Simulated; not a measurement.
Reactions of `BN(C)[SiH2][SiH3]`.

Calculated with an electronic-structure code (gas phase, PBE0-D4/def2-TZVP geometries, no zero-point term in ΔE). CBS: MP2 limit from def2 TZ/QZ plus the TZ coupled-cluster correction, frozen cores. This one scheme is used for every species, atoms too. Open shells (•) are unrestricted, without spin–orbit coupling. Spin–orbit coupling would lower the free atoms: a little for B, C, Si. Each species was taken in one conformer, which may not be the lowest. Close contacts that the SMILES don't draw, and that count in the energies: H···Al 1.92 Å in `B[S][Al]([F])[F]`.

Task: Order these by ΔE at CCSD(T)/CBS, lowest first. (Best estimate.)
A. `BN(C)[SiH2][SiH3]` → `CB(N)[SiH2][SiH3]`
B. `BN(C)[SiH2][SiH3]` + `CN[SiH2]Cl` → `CN([SiH3])[SiH2]Cl` + `BN(C)[SiH3]`
C. `BN(C)[SiH2][SiH3]` + `C[O][AlH][SiH2]S` → `C[O][AlH][SiH2][SiH3]` + `BN(C)[SiH2]S`
D. `BN(C)[SiH2][SiH3]` → `BN(C)[SiH3]` + `[SiH2]`
E. `BN(C)[SiH2][SiH3]` + H–F → `BN(C)[SiH2]F` + SiH₄
F. `BN(C)[SiH2][SiH3]` + `[F][Al]([F])[SH]` → `B[S][Al]([F])[F]` + `CN[SiH2][SiH3]`
G. `BN(C)[SiH2][SiH3]` → B• + C• + 10 H• + N• + 2 Si•
H. `BN(C)[SiH2][SiH3]` → `B[N]C`• + `[SiH2][SiH3]`•

Result: E (-146.3 kJ/mol), B (-51.0 kJ/mol), A (-29.4 kJ/mol), C (-13.0 kJ/mol), F (+56.4 kJ/mol), D (+236.9 kJ/mol), H (+436.5 kJ/mol), G (+5096.8 kJ/mol).

Largest T1 diagnostic: 0.024, for `B[N]C`•.

Wall times of runs on species here (2 to 15 atoms): PBE0-D4/def2-TZVP relaxation (17 runs), 0.76 s to 3.4 min each; PBE0-D4/def2-TZVP vibrational analysis (13 runs), 0.9 s to 4.5 min each. They ran on 2 to 4 threads of various AMD EPYC, Arm Neoverse and Intel Xeon processors (where recorded). Some hosts were shared, so the times are rough. The program was a development build.
